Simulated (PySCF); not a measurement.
Isomers of C7H9OPS, mass 172.011 u with the commonest isotopes. The calculation used PBE0/pcSseg-1 in PySCF (dipole) on a GFN2-xTB geometry, gas phase. One conformer each, none proved a minimum here; rigid rotors.

Problem. Order these by radius of gyration √(Σ m r²/M), smallest first.
A. `[CH3:1][S:2][c:3]1[o:4][cH:5][p:6][c:7]1[CH:8]1[CH2:9][CH2:10]1` with C1–S2–C3–O4 -1°, P6–C7–C8–C9 35°
B. `[CH:1]#[C:2][P@:3](=[S:4])([C:5]([CH3:6])=[O:7])[CH:8]1[CH2:9][CH2:10]1` with C2–P3–C5–C6 65°, C2–P3–C8–C9 -90°
C. `[CH2:1]=[CH:2][CH2:3][P@@H:4](=[O:5])[c:6]1[cH:7][cH:8][cH:9][s:10]1` with C1–C2–C3–P4 105°, C2–C3–P4–O5 59°, C3–P4–C6–C7 -129°
D. `[CH2:1]=[C:2]([CH3:3])[P@@H:4](=[O:5])[c:6]1[cH:7][cH:8][cH:9][s:10]1` with C1–C2–P4–O5 -16°, C2–P4–C6–C7 -120°

Solution. B (2.214 Å), D (2.307 Å), A (2.354 Å), C (2.499 Å).

Problem. Order these by out-of-plane moment Σ m c² = (Ia + Ib − Ic)/2, smallest first.
A. `[O:1]=[P:2]1([c:3]2[cH:4][cH:5][cH:6][s:7]2)[CH2:8][CH2:9][CH2:10]1` with O1–P2–C3–C4 0°, O1–P2–C8–C9 134°, P2–C8–C9–C10 -17°, C8–C9–C10–P2 17°, O1–P2–C10–C9 -134°
B. `[CH2:1]=[CH:2][P@@:3]([CH3:4])(=[S:5])[c:6]1[cH:7][cH:8][o:9][cH:10]1` with C1–C2–P3–C4 -19°, C2–P3–C6–C7 48°
C. `[CH2:1]=[C:2]([CH3:3])[P@@H:4](=[O:5])[c:6]1[cH:7][cH:8][cH:9][s:10]1` with C1–C2–P4–O5 -16°, C2–P4–C6–C7 -120°
D. `[CH:1]#[C:2][P@:3](=[S:4])([C:5]([CH3:6])=[O:7])[CH:8]1[CH2:9][CH2:10]1` with C2–P3–C5–C6 65°, C2–P3–C8–C9 -90°
E. `[CH3:1][C@@H:2]1[CH2:3][P@@:4]1(=[S:5])[c:6]1[cH:7][cH:8][cH:9][o:10]1` with C3–P4–C6–C7 -159°
F. `[CH3:1][S:2][c:3]1[o:4][cH:5][p:6][c:7]1[CH:8]1[CH2:9][CH2:10]1` with C1–S2–C3–O4 -1°, P6–C7–C8–C9 35°
G. `[CH2:1]=[CH:2][CH2:3][P@@H:4](=[O:5])[c:6]1[cH:7][cH:8][cH:9][s:10]1` with C1–C2–C3–P4 105°, C2–C3–P4–O5 59°, C3–P4–C6–C7 -129°

Solution. F (21.36 u·Å²), G (25.21 u·Å²), E (43.40 u·Å²), A (45.37 u·Å²), C (63.00 u·Å²), B (84.47 u·Å²), D (189.56 u·Å²).

Problem. Order these by dipole moment, largest first.
A. `[CH2:1]=[C:2]([CH3:3])[P@@H:4](=[O:5])[c:6]1[cH:7][cH:8][cH:9][s:10]1` with C1–C2–P4–O5 -16°, C2–P4–C6–C7 -120°
B. `[CH2:1]=[CH:2][P@@:3]([CH3:4])(=[S:5])[c:6]1[cH:7][cH:8][o:9][cH:10]1` with C1–C2–P3–C4 -19°, C2–P3–C6–C7 48°
C. `[CH:1]#[C:2][P@:3](=[S:4])([C:5]([CH3:6])=[O:7])[CH:8]1[CH2:9][CH2:10]1` with C2–P3–C5–C6 65°, C2–P3–C8–C9 -90°
D. `[CH3:1][S:2][c:3]1[o:4][cH:5][p:6][c:7]1[CH:8]1[CH2:9][CH2:10]1` with C1–S2–C3–O4 -1°, P6–C7–C8–C9 35°
E. `[CH3:1][C@@H:2]1[CH2:3][P@@:4]1(=[S:5])[c:6]1[cH:7][cH:8][cH:9][o:10]1` with C3–P4–C6–C7 -159°
F. `[CH3:1][O:2][c:3]1[s:4][cH:5][p:6][c:7]1[CH:8]1[CH2:9][CH2:10]1` with C1–O2–C3–S4 1°, P6–C7–C8–C9 34°
G. `[CH2:1]=[CH:2][CH2:3][P@@H:4](=[O:5])[c:6]1[cH:7][cH:8][cH:9][s:10]1` with C1–C2–C3–P4 105°, C2–C3–P4–O5 59°, C3–P4–C6–C7 -129°

Solution. B (4.91 D), E (4.25 D), A (3.76 D), G (3.59 D), C (3.28 D), F (2.52 D), D (1.65 D).

```csv
SMILES,point group,Ia (u·Å²),Ib (u·Å²),Ic (u·Å²),κ,μa (D),μb (D),μc (D)
CSc1ocpc1C1CC1,Cs,333.27,641.63,932.19,-0.50,1.64,0.17,0.02
C[C@@H]1C[P@@]1(=S)c1ccco1,C1,298.99,690.11,902.31,-0.70,2.54,3.40,0.19
C=CC[P@@H](=O)c1cccs1,C1,226.99,872.56,1049.12,-0.89,1.84,3.06,0.36
C=C(C)[P@@H](=O)c1cccs1,C1,294.30,683.89,852.20,-0.74,1.56,3.33,0.80
C=C[P@@](C)(=S)c1ccoc1,C1,338.78,679.16,849.00,-0.67,1.43,4.55,1.19
C#C[P@](=S)(C(C)=O)C1CC1,C1,450.96,581.58,653.41,-0.45,1.00,1.27,2.85
O=P1(c2cccs2)CCC1,Cs,265.53,624.19,798.97,-0.72,1.70,3.29,0.00
COc1scpc1C1CC1,Cs,344.49,585.26,887.05,-0.35,2.00,1.53,0.02
```

Cost: 8 timed runs behind this (PBE0/pcSseg-1 NMR shielding; inputs of 19 atoms) needed 40 s to 3.2 min of wall time each (median 99 s), on one thread of Arm Neoverse V1 or Arm Neoverse V2 (where recorded). Some hosts were shared with other jobs, which can slow a run.
